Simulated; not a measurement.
The numbers below are computed, except where a source is named.
All-electron atom: neutral oganesson in [Rn] 5f14 6d10 7s2 7p6 (a chosen configuration; the ground configuration is not known). Level of theory: scalar-relativistic Kohn-Sham, BLYP, spin-polarised, spherical densities, finite nucleus; Fermi nuclear charge, rms radius 6.14 fm (estimated from 0.836 A^(1/3) + 0.57 fm) (a radial shooting solver on a logarithmic mesh with Libxc functionals).

Normalised radial functions P(r) = r R(r), r in bohr:

| r | 7p |
|---|---|
| 0.0005825 | 0.0013 |
| 0.0008021 | 0.0021 |
| 0.001096 | 0.0033 |
| 0.001509 | 0.0053 |
| 0.002062 | 0.0083 |
| 0.002839 | 0.0131 |
| 0.003879 | 0.0201 |
| 0.005342 | 0.0306 |
| 0.007298 | 0.0447 |
| 0.01005 | 0.0625 |
| 0.01373 | 0.0804 |
| 0.01891 | 0.0916 |
| 0.02583 | 0.0824 |
| 0.03529 | 0.0396 |
| 0.0486 | -0.0392 |
| 0.06639 | -0.1116 |
| 0.09143 | -0.1021 |
| 0.1249 | 0.0271 |
| 0.172 | 0.1604 |
| 0.235 | 0.0818 |
| 0.3236 | -0.1674 |
| 0.4421 | -0.1889 |
| 0.6088 | 0.1450 |
| 0.8318 | 0.3461 |
| 1.145 | 0.0522 |
| 1.565 | -0.4438 |
| 2.138 | -0.6970 |
| 2.944 | -0.6007 |
| 4.022 | -0.3507 |
| 5.539 | -0.1370 |
| 7.567 | -0.0346 |

7p: eigenvalue -6.947 eV, 5 radial nodes at r = 0.0420, 0.119, 0.262, 0.540, 1.18 bohr, <r> = 2.71 bohr, 90 % of the charge inside 4.02 bohr.

The run behind this took 0.4 s of wall time on one thread (processor not recorded).
